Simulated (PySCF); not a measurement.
Question: Write Cartesian coordinates for Mo(N2)(CO)5 (`N#[N]->[Mo](<-[C-]#[O+])(<-[C-]#[O+])(<-[C-]#[O+])(<-[C-]#[O+])<-[C-]#[O+]`) as optimised with PBE0-D3(BJ)/def2-SVP. (Singlet state.)

Answer: 
```
atom  x, y, z in Å
Mo1    0.0037   -0.0043    0.0134
N2    -0.0167   -0.0186    2.1444
N3    -0.0306   -0.0249    3.2506
C4     0.0208    0.0115   -1.9878
O5     0.0293    0.0211   -3.1334
C6     2.0557   -0.0018    0.0066
O7     3.1971   -0.0007   -0.0277
C8    -2.0474   -0.0079   -0.0322
O9    -3.1880   -0.0105   -0.0881
C10    0.0003    2.0475    0.0060
O11   -0.0028    3.1889   -0.0272
C12    0.0050   -2.0559   -0.0259
O13    0.0042   -3.1966   -0.0763
```

Orientation and origin are arbitrary. Atoms count from 1 in this order. The C–Mo distances run from 2.001 Å (Mo1–C4) to 2.052 Å (Mo1–C6), a spread of 0.051 Å. All 5 C–O bonds measure 1.142 to 1.146 Å. Mo1 (molybdenum bonded to 5 C and N) is octahedral (the three widest angles are 179.9°, 178.7° and 178.5°, the others run from 89.2° to 90.7°).

Bonds between heavy atoms (Å): Mo1–N2 2.131, Mo1–C4 2.001, Mo1–C6 2.052, Mo1–C8 2.052, Mo1–C10 2.052, Mo1–C12 2.052, N2–N3 1.106, C4–O5 1.146, C6–O7 1.142, C8–O9 1.142, C10–O11 1.142, C12–O13 1.142.

Computed, not measured: PBE0-D3(BJ)/def2-SVP geometry optimisation, gas phase, def2 core potentials past Kr in PySCF.

Point group: C4v (every atom within 0.08 Å of its image). PBE0-D3(BJ)/def2-SVP frequencies: not computed here.

Hardware: one thread of an Arm Neoverse V1 (shared host). Cost: 4.7 min of wall time, 0.95 GiB resident at most. That covers the optimisation of the geometry.
